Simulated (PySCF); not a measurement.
## Computed structure and properties of [Eu(mal)]2+

System: [Eu(mal)]2+ (singlet in the valence; each metal's 4f electrons, 6 of them, lie in its core potential, out of spins and levels); start: template (C2v). Method: PySCF 2.14.0, RKS PBE0, Eu lcecp-1-SVP with ECP52, O def2-SVP, C def2-SVP, H def2-SVP; non-relativistic Hamiltonian with scalar-relativistic core potentials where named; density fitting; no spin-orbit coupling.

Input of the relaxation:

```python
mol = gto.M(atom='''
Eu     0.00000     0.00000    -0.91924
O      1.40000    -0.00000     1.13386
O     -1.40000     0.00000     1.13386
C      1.24000    -0.00000     2.39386
C     -1.24000     0.00000     2.39386
C      0.00000     0.00000     3.05386
H      2.17000    -0.00000     2.99386
H     -2.17000     0.00000     2.99386
H      0.00000     0.00000     4.13386''',
    basis={'Eu': 'lcecp-1-SVP', 'O': 'def2-SVP', 'C': 'def2-SVP', 'H': 'def2-SVP'},
    ecp={'Eu': 'lcecp-1-SVP'},
    charge=2, spin=0)
mf = dft.RKS(mol, xc='PBE0')
mf.grids.atom_grid = (50, 194)  # f atoms: unpruned, at least (60, 302)
mf = mf.density_fit()  # fitting sets: Eu AutoAux, O def2-universal-JKFIT, C def2-universal-JKFIT, H def2-universal-JKFIT
mf.conv_tol = 1e-08; mf.max_cycle = 55
mf.kernel(dm0)  # dm0: converged density of the start geometry
# quasi-Newton relaxation in Cartesian coordinates to a largest gradient under 0.00045 Eh/bohr, steps kept in the point group
```

Run from Python with OMP_NUM_THREADS=2; the lines above give its settings. Where DIIS fails, smearing, a level shift and second-order steps follow.
It took 36 s on 2 threads of Arm Neoverse V2, on a shared host, from the converged density of the start.

Course of the relaxation:

```csv
step,energy above end (eV),largest force component within the symmetry (eV/Å)
0,1.8927,5.713
1,0.9835,5.091
2,0.0609,1.643
3,0.0133,0.696
4,0.0006,0.078
5,0.0001,0.027
6,0.0000,0.014
7,0.0000,0.001
```

Relaxed geometry (C2v):

```xyz
9

Eu    0.0000    0.0000   -0.5528
O     1.3012    0.0000    1.0675
O    -1.3012    0.0000    1.0675
C     1.2174    0.0000    2.3666
C    -1.2174    0.0000    2.3666
C     0.0000    0.0000    3.0430
H     2.1756    0.0000    2.9088
H    -2.1756    0.0000    2.9088
H     0.0000    0.0000    4.1356
```

```tsv
contact	Å
Eu1–O2 (mal)	2.078
```

On the finer grid (75, 302):

* HOMO: -16.85 eV
* LUMO: -12.34 eV
* Dipole about the centre of mass: 0.48 D
* Set of Mulliken populations of Eu1 outside the core potential: s 2.10, p 6.08, d 0.91, f 0.07
* D3(BJ) dispersion energy (not in the energies): -0.196 eV

| atom | Mulliken (e) | Löwdin (e) | spin (e) |
| --- | --- | --- | --- |
| Eu1 | 1.84 | 1.57 | 0.00 |
| O2 | -0.42 | -0.15 | 0.00 |
| O3 | -0.42 | -0.15 | 0.00 |
| C4 | 0.32 | 0.27 | 0.00 |
| C5 | 0.32 | 0.27 | 0.00 |
| C6 | -0.14 | -0.08 | 0.00 |
| H7 | 0.17 | 0.09 | 0.00 |
| H8 | 0.17 | 0.09 | 0.00 |
| H9 | 0.16 | 0.10 | 0.00 |

The 4f levels lie in the core potential and are missing. Their spin isn't counted.

On the grid (50, 194), as all that follows. Harmonic modes: a minimum; lowest 162 cm⁻¹ (negative: unstable), highest 3246 cm⁻¹, zero-point energy 1.573 eV.

Taking off one mal (charge -1, singlet; the rest: singlet) in vacuum, both parts rigid, costs 26.08 eV; the small basis without counterpoise inflates it. Most of it is the attraction of opposite charges; other ways to part are cheaper, and one spin state was tried for the rest.

Rigid scan of mal along the line from its metal:

```csv
distance to the donors' midpoint (Å),energy (eV)
1.32,1.655
1.42,0.677
1.52,0.155
1.62,0.000
1.72,0.128
1.82,0.464
2.02,1.518
```

One start shape was tried, so this needn't be the lowest isomer.

An lcecp potential fixes the number of 4f electrons, so in runs with it no electron can move into or out of that shell.
